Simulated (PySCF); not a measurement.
**Static response to an electric field**

C4H4F4O2.
Structure used (GFN2-xTB), in Å, numbered top down from 1:
```
atom  x, y, z in Å
F1     2.0666   -0.5158   -0.8116
C2     1.7130    0.4660    0.0901
O3     1.3720   -0.1009    1.2781
C4     0.0178   -0.5001    1.1438
C5    -0.5354    0.5056    0.1077
C6    -1.3267   -0.1912   -1.0081
F7    -1.7632    0.6715   -1.9243
F8    -0.6383   -1.1380   -1.6385
F9    -2.4139   -0.7864   -0.4822
O10    0.6199    1.1482   -0.3938
H11    2.5802    1.1273    0.1860
H12   -0.4564   -0.4259    2.1209
H13   -0.0427   -1.5278    0.7674
H14   -1.1938    1.2671    0.5424
```

Level: B3LYP/def2-SVPD (PySCF), static field, nuclei fixed, core orbitals frozen in the response. The polarisability tensor in these axes (au):

```
x   62.69  1.59  0.67
y    1.59 52.23 -1.11
z    0.67 -1.11 54.95
```

Problem. Diagonalise the tensor; give its mean and Δα, where Δα² is half the sum of the squared differences of the eigenvalues.

Solution. Principal values 51.56, 55.35 and 62.96 au; mean 56.62 au = 8.39 Å³ = 9.34 × 10⁻⁴⁰ C²·m²/J; Δα = 10.05 au (18 % of the mean).

Problem. What is the dipole moment, and where does it point?

Solution. (-0.53, 0.88, 2.54) D, 2.74 D in size, pointing from the negative to the positive side. Measured along this direction, the outermost atoms are F8 at the negative end and H12 at the positive end.

Problem. What molar refraction does this α imply?

Solution. Lorentz–Lorenz: R = (4π/3)N_A α = 2.5225 cm³/(mol·Å³) × 8.39 Å³ = 21.2 cm³/mol, in the limit of long wavelengths.

Problem. Give the eigenvalues of the traceless quadrupole moment Θ = ½Σq(3rr − r²1), origin at the centre of nuclear charge.

Solution. -5.23, 1.56, 3.67 D·Å. The values depend on the origin, since the dipole doesn't vanish. The electronic extent ⟨r²⟩ about the same centre is 1229 bohr², a root-mean-square distance of 2.07 Å for the 80 electrons.

Problem. Give the principal axes and the span of the nuclei along them.

Solution. Largest value along (0.99, 0.14, 0.06), where the nuclei span 5.25 Å; middle along (-0.01, -0.34, 0.94), 4.16 Å; least along (-0.15, 0.93, 0.34), 3.05 Å. The response follows the extents in order.

Problem. Find the Langevin capture rate constant for H3+ (3.023 u) meeting this molecule (160.015 u), k = 2.342 × 10⁻⁹ cm³/s × √(α in Å³ / reduced mass in u).

Solution. The reduced mass is 2.97 u, so k = 3.94 × 10⁻⁹ cm³/s. The formula leaves out the permanent dipole, which adds to the capture rate.

Problem. What would n − 1 = 2πNα be for an ideal gas of these molecules at 500 K and 1 atm, electronic part alone?

Solution. N = p/kT = 1.4678 × 10¹⁹ cm⁻³, so n − 1 = 2π × N × 8.39 × 10⁻²⁴ cm³ = 774 × 10⁻⁶ at long wavelengths.

The structure is a single GFN2-xTB conformer in the gas phase; no vibrational or solvent corrections.

The run behind these numbers computed excited states as well. Hardware: an Arm Neoverse N1 with one thread, shared host with 64 logical CPUs at a one-minute load of 56. Cost: 1.8 min wall, 0.97 GiB resident at most.
